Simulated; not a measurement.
Reactions of `FC1([SiH3])O[SiH2]1`.

Isolated molecules relaxed with PBE0-D4/def2-TZVP; ΔE leaves out vibrations. CCSD(T)/CBS is the MP2 limit (def2-TZVPP, def2-QZVPP) plus CCSD(T) − MP2 in def2-TZVPP, frozen cores. This one scheme is used for every species. Functionals use def2-TZVPP. Elements past krypton have def2 core potentials. For Sn outer-core shells are correlated without core-valence functions, which leaves a few kJ/mol of doubt a bond. One conformer a species, not always the lowest.

| reaction | ωB97M-V (kJ/mol) | MP2/CBS(def2) (kJ/mol) | CCSD(T)/CBS(def2) (kJ/mol) |
| --- | --- | --- | --- |
| `FC1([SiH3])O[SiH2]1` → `F[C@H]1O[Si@H]1[SiH3]` | -14 | -12 | -17 |
| `FC1([SiH3])O[SiH2]1` + `BOC[SiH3]` → `BOC([SiH3])[SiH3]` + `FC1O[SiH2]1` | -2 | -3 | -2 |
| `FC1([SiH3])O[SiH2]1` + `C=O` → `O=CC1([SiH3])O[SiH2]1` + H–F | -86 | -113 | -98 |
| `FC1([SiH3])O[SiH2]1` + `C=C=C(C)F` → `CC(F)=C=C[SiH3]` + `FC1O[SiH2]1` | -18 | -22 | -18 |
| `FC1([SiH3])O[SiH2]1` + H₂ → `[SiH3]C1O[SiH2]1` + H–F | -88 | -109 | -101 |
| `FC1([SiH3])O[SiH2]1` + H₂ → `FC1O[SiH2]1` + SiH₄ | -33 | -26 | -31 |
| `FC1([SiH3])O[SiH2]1` → `F[Si@@H]1O[C@H]1[SiH3]` | -214 | -234 | -223 |
| `FC1([SiH3])O[SiH2]1` + `NC1(F)C=C1` → `FC1([SiH3])C=C1` + `NC1(F)O[SiH2]1` | -18 | -20 | -17 |
| `FC1([SiH3])O[SiH2]1` + `C[O][SnH]([OH])[Cl]` → `C[O][SnH]([Cl])[O][SiH3]` + `FC1O[SiH2]1` | -115 | -121 | -118 |
| `FC1([SiH3])O[SiH2]1` → `FC1O[SiH2]1` + `[SiH2]` | 220 | 244 | 225 |

Largest T1 diagnostic: 0.016, for `O=CC1([SiH3])O[SiH2]1`.

Wall times of runs on species here (2 to 14 atoms): CCSD(T)/def2-QZVPP single point (5 runs), 0.15 to 12 s each on 2 threads; PBE0-D4/def2-TZVP vibrational analysis (13 runs), 0.15 s to 3.8 min each on 2 to 4 threads. They ran on various AMD EPYC and Arm Neoverse processors (where recorded). Some hosts were shared, and the program was a development build.
